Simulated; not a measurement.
Consider the cleavage of the Al–Si bond: `[AlH2][SiH2][SiH2]Cl` + `[NH2][AlH2]` → `[AlH2][NH][AlH2]` + `[SiH3][SiH2]Cl`.

Calculated with an electronic-structure code (gas phase, PBE0-D4/def2-TZVP geometries, no zero-point term in ΔE). CCSD(T)/CBS is the MP2 limit (def2-TZVPP, def2-QZVPP) plus CCSD(T) − MP2 in def2-TZVPP, frozen cores. This one scheme is used for every species. Functionals use def2-TZVPP. B3LYP here is the variant with VWN-RPA as its local correlation; programs differ in this. HSE06 is defined as in plane-wave codes. Each species was taken in one conformer, which may not be the lowest. Close contacts that the SMILES don't draw, and that count in the energies: Cl···Al 2.53 Å in `[AlH2][SiH2][SiH2]Cl`.

```csv
level,ΔE (kJ/mol),difference from CCSD(T)/CBS
LDA (SPW92),-33.0,29.9
PBE-D4,-39.6,23.3
revPBE-D4,-42.2,20.7
BLYP-D4,-63.6,-0.7
r2SCAN-D4,-56.4,6.5
B97M-V,-61.9,1.0
PBE0-D4,-44.7,18.2
B3LYP-D4,-65.5,-2.6
r2SCANh-D4,-56.8,6.1
r2SCAN0-D4,-57.3,5.6
HSE06-D4,-44.7,18.2
BHLYP-D4,-70.8,-7.9
ωB97X-V,-62.0,0.9
ωB97M-V,-61.6,1.3
B2PLYP,-73.0,-10.1
PBE-QIDH,-57.5,5.4
PBE,-43.6,19.3
revPBE,-48.8,14.1
r2SCAN,-57.2,5.7
PBE0,-48.2,14.7
r2SCANh,-57.7,5.2
r2SCAN0,-58.4,4.5
HSE06,-48.1,14.8
BHLYP,-78.2,-15.3
CAM-B3LYP,-75.2,-12.3
LC-ωPBE,-56.6,6.3
RPA@PBE/def2-TZVPP,-66.8,-3.9
HF/def2-SVP,-87.2,-24.3
MP2/def2-SVP,-70.9,-8.0
CCSD/def2-SVP,-66.6,-3.7
CCSD(T)/def2-SVP,-64.3,-1.4
HF/def2-TZVPP,-95.4,-32.5
MP2/def2-TZVPP,-70.9,-8.0
SCS-MP2/def2-TZVPP,-77.2,-14.3
CCSD/def2-TZVPP,-69.6,-6.7
HF/def2-QZVPP,-97.1,-34.2
MP2/def2-QZVPP,-70.4,-7.5
SCS-MP2/def2-QZVPP,-76.7,-13.8
MP2/CBS(def2),-68.9,-6.0
CCSD/CBS(def2),-67.6,-4.7
CCSD(T)/CBS,-62.9,0
```

Largest T1 diagnostic among the species: 0.012.

The D4 term adds +6.6 kJ/mol with B3LYP and +3.5 kJ/mol with PBE0; it sums over pairs of atoms, weighted by their polarisabilities, and B3LYP, whose exchange is more repulsive, gets the larger term. From BLYP to BHLYP (50 % exact exchange), in def2-TZVPP and without D4, ΔE moves by −6.8 kJ/mol.

CCSD(T)/CBS has its own doubt, a few kJ/mol and more with outer-core shells, so smaller differences from it don't rank the levels.

Wall-clock times of runs on species here (6 to 10 atoms): CCSD(T)/def2-SVP single point (4 runs), 0.87 to 3.3 s each; PBE-D4/def2-TZVPP single point (4 runs), 1.7 to 4.1 s each; B3LYP-D4/def2-TZVPP single point (4 runs), 2.7 to 8 s each; r2SCAN-D4/def2-TZVPP single point (4 runs), 2.6 to 8 s each; MP2/def2-QZVPP single point (3 runs), 10 to 30 s each; CCSD(T)/def2-QZVPP single point, 77 s. They ran on 2 threads of Arm Neoverse V2 or Intel Xeon at 2.8 GHz (where recorded). Some hosts were shared, so the times are rough. The program was a development build.
